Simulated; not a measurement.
Coupled-cluster run, `C[O][Ta]([OH])([OH])([F])[F]`.

```yaml
crystal:
  periodic: [false, false, false]
  atoms:
    - {symbol: C, position_ang: [-1.842875, 1.093600, -0.684637]}
    - {symbol: O, position_ang: [-0.843023, 0.226151, -0.263199]}
    - {symbol: Ta, position_ang: [0.623951, -0.761919, 0.302196]}
    - {symbol: O, position_ang: [1.622827, -0.275943, -1.249790]}
    - {symbol: O, position_ang: [0.791476, 0.284772, 1.889262]}
    - {symbol: F, position_ang: [-0.295490, -2.398655, 0.351224]}
    - {symbol: F, position_ang: [2.204016, -1.686929, 0.885600]}
    - {symbol: H, position_ang: [-1.553188, 1.561594, -1.629487]}
    - {symbol: H, position_ang: [-1.999025, 1.872083, 0.067197]}
    - {symbol: H, position_ang: [-2.776449, 0.543455, -0.829266]}
    - {symbol: H, position_ang: [2.536064, -0.567955, -1.315757]}
    - {symbol: H, position_ang: [1.531717, 0.109756, 2.476656]}
basis:
  gaussian: {orbitals: def2-TZVPP}
correlation: {method: ccsd_t}
```

```sh
$ dft run in.yaml --threads 2 --pin off --events-out ev --progress --plain --max-ram 22528MiB --backend cuda --devices 0, --max-vram 18GiB
```

Log, shortened:

```
Functional definition: HF
  name "HF"
  cite "Fock, Z. Phys. 61, 126 (1930) doi:10.1007/BF01340294"
  parent pbe
  exchange = exact_x
  correlation = 0
1964 factors; integrals over basis functions are off by at most 9.3e-4 eV
mean field evaluation 1: about -14171.3693 eV, gradient 7.7e1 eV
mean field evaluation 2: about -14171.6609 eV, gradient 7.7e1 eV
mean field evaluation 4: about -14181.2946 eV, gradient 4.8e0 eV
mean field evaluation 8: about -14181.3973 eV, gradient 4.9e-1 eV
mean field evaluation 16: about -14181.3982 eV, gradient 1.2e-6 eV
mean field -14181.39819399 eV, -521.1567711323 hartree, gradient 1.2e-6 eV, S^2 0.000000; 0 other end points of the search recorded, 0 dependent functions left out
6 core orbitals not correlated: weight in the atoms' cores, before any rotation towards them, 1.000 or more for the frozen orbitals, at most 0.000 for the correlated occupied ones
reference -14181.39819399 eV, -521.1567711323 hartree; 27, 27 occupied and 279, 279 virtual orbitals, 1964 factors
second order -49.13158457 eV of doubles, -0.00000000 eV of singles
cycle   1  -47.38023328 eV  change     1.8e0 eV  update   2.1e-1
cycle   2  -48.63876581 eV  change    -1.3e0 eV  update   9.3e-2
cycle   3  -48.98197155 eV  change   -3.4e-1 eV  update   3.6e-2
cycle   4  -48.96689929 eV  change    1.5e-2 eV  update   1.2e-2
cycle   5  -48.94862431 eV  change    1.8e-2 eV  update   4.4e-3
cycle   6  -48.94953347 eV  change   -9.1e-4 eV  update   1.7e-3
cycle   7  -48.95054992 eV  change   -1.0e-3 eV  update   7.4e-4
cycle   8  -48.94992619 eV  change    6.2e-4 eV  update   2.5e-4
cycle   9  -48.94989892 eV  change    2.7e-5 eV  update   9.8e-5
cycle  10  -48.95006996 eV  change   -1.7e-4 eV  update   3.7e-5
cycle  11  -48.94997346 eV  change    9.7e-5 eV  update   1.7e-5
cycle  12  -48.94996711 eV  change    6.3e-6 eV  update   6.7e-6
perturbative correction -1.94367144 eV, -0.0714286079 hartree
Total energy: -14232.29183254 eV, -523.0270778519 hartree
```

Hardware: 2 threads of an AMD EPYC 7R13 on a shared host and a share of an NVIDIA H100 80 GB. Wall time 9 s, peak host memory 1.4 GiB.

Correlation energy per correlated electron: -0.942 eV. T1 diagnostic: 0.0178.
